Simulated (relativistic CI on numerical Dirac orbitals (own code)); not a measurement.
# Inner-shell lines of Lv XCIV

Method of calculation: Dirac-Coulomb-Breit CI, KLI orbitals optimised for each configuration, QED by a radiative potential, valence Slater integrals scaled by 0.85 (own radial code, finite nucleus).

CI space (outside the closed core 1s2 2s2 3s2 3p6): 2p⁶3d⁵, 2p⁵3d⁶, 2p⁵3d⁵4s. Levels of other configurations are missing.

The table holds the strongest lines. The upper levels have an inner-shell vacancy. Auger decay, open to those above the ionisation limit, is not computed, and radiative decays to configurations outside the model are missing too. Absolute energies can be off by a few tenths of a per cent, and at this charge the scaling can make term splittings too narrow, so close lines can change order. LS names give the leading component, which can be well under half, for lower levels too. Brackets number the levels in order of energy.

```csv
λ (Å),Upper,Lower,A (s⁻¹),gA (s⁻¹)
0.530214,2p⁵3d⁶ ²I°13/2 [100],2p⁶3d⁵ ²I13/2 [13],8.38e+15,1.17e+17
0.530133,2p⁵3d⁶ ²F°5/2 [89],2p⁶3d⁵ ²D3/2 [10],9.76e+15,5.86e+16
0.530121,2p⁵3d⁶ ⁴G°11/2 [101],2p⁶3d⁵ ⁴G11/2 [12],6.64e+15,7.96e+16
0.530089,2p⁵3d⁶ ²D°5/2 [45],2p⁶3d⁵ ²D5/2 [1],1.82e+16,1.09e+17
0.530037,2p⁵3d⁶ ²H°9/2 [112],2p⁶3d⁵ ²H9/2 [19],5.66e+15,5.66e+16
0.530024,2p⁵3d⁶ ²G°9/2 [82],2p⁶3d⁵ ²G7/2 [8],5.61e+15,5.61e+16
0.529977,2p⁵3d⁶ ²G°9/2 [130],2p⁶3d⁵ ²G9/2 [25],8.22e+15,8.22e+16
0.529976,2p⁵3d⁶ ²H°11/2 [68],2p⁶3d⁵ ²H11/2 [3],1.21e+16,1.45e+17
0.529846,2p⁵3d⁶ ²G°9/2 [71],2p⁶3d⁵ ²H11/2 [3],7.70e+15,7.70e+16
0.529841,2p⁵3d⁶ ²G°7/2 [126],2p⁶3d⁵ ²G7/2 [23],6.56e+15,5.25e+16
0.529812,2p⁵3d⁶ ²D°5/2 [136],2p⁶3d⁵ ²D5/2 [27],8.70e+15,5.22e+16
0.529759,2p⁵3d⁶ ²F°5/2 [128],2p⁶3d⁵ ²G7/2 [23],9.77e+15,5.86e+16
0.529676,2p⁵3d⁶ ²G°7/2 [124],2p⁶3d⁵ ²H9/2 [19],6.57e+15,5.26e+16
0.529658,2p⁵3d⁶ ²F°5/2 [86],2p⁶3d⁵ ²G7/2 [8],1.13e+16,6.76e+16
0.529608,2p⁵3d⁶ ²F°7/2 [83],2p⁶3d⁵ ²G9/2 [6],1.35e+16,1.08e+17
0.529487,2p⁵3d⁶ ²F°7/2 [134],2p⁶3d⁵ ²G9/2 [25],1.31e+16,1.05e+17
0.529444,2p⁵3d⁶ ²H°11/2 [113],2p⁶3d⁵ ²I13/2 [13],6.80e+15,8.17e+16
0.529443,2p⁵3d⁶ ²F°7/2 [150],2p⁶3d⁵ ²G9/2 [32],1.34e+16,1.07e+17
0.529329,2p⁵3d⁶ ²F°7/2 [119],2p⁶3d⁵ ⁴G9/2 [15],1.10e+16,8.78e+16
0.529324,2p⁵3d⁶ ²G°9/2 [147],2p⁶3d⁵ ²H11/2 [29],1.22e+16,1.22e+17
0.529303,2p⁵3d⁶ ²H°11/2 [117],2p⁶3d⁵ ²I13/2 [13],7.33e+15,8.79e+16
0.529302,2p⁵3d⁶ ⁴D°5/2 [148],2p⁶3d⁵ ²F7/2 [30],1.11e+16,6.66e+16
0.529298,2p⁵3d⁶ ⁴P°5/2 [121],2p⁶3d⁵ ⁴D7/2 [14],8.83e+15,5.30e+16
0.529192,2p⁵3d⁶ ²H°9/2 [120],2p⁶3d⁵ ⁴G11/2 [12],7.71e+15,7.71e+16
0.344058,2p⁵3d⁶ ²D°5/2 [431],2p⁶3d⁵ ²G7/2 [8],9.11e+15,5.46e+16
0.343942,2p⁵3d⁶ ²G°9/2 [429],2p⁶3d⁵ ²H11/2 [3],1.01e+16,1.01e+17
0.343864,2p⁵3d⁶ ⁴F°9/2 [434],2p⁶3d⁵ ⁴G11/2 [12],5.49e+15,5.49e+16
0.343863,2p⁵3d⁶ ²I°13/2 [436],2p⁶3d⁵ ²I13/2 [13],6.42e+15,8.99e+16
0.343748,2p⁵3d⁶ ²H°11/2 [467],2p⁶3d⁵ ²G9/2 [32],4.87e+15,5.84e+16
0.343722,2p⁵3d⁶ ⁴F°9/2 [441],2p⁶3d⁵ ⁴G9/2 [15],5.48e+15,5.48e+16
0.34369,2p⁵3d⁶ ²H°11/2 [442],2p⁶3d⁵ ²I13/2 [13],1.05e+16,1.26e+17
0.343639,2p⁵3d⁶ ²G°9/2 [470],2p⁶3d⁵ ²F7/2 [30],5.69e+15,5.69e+16
0.343618,2p⁵3d⁶ ²H°11/2 [467],2p⁶3d⁵ ²H11/2 [29],1.18e+16,1.42e+17
0.343477,2p⁵3d⁶ ²G°7/2 [488],2p⁶3d⁵ ²D5/2 [37],8.27e+15,6.62e+16
0.343391,2p⁵3d⁶ ²D°5/2 [489],2p⁶3d⁵ ²D5/2 [37],1.10e+16,6.63e+16
```

Time and hardware: the run behind this needed 0.69 s on one thread (processor not recorded).
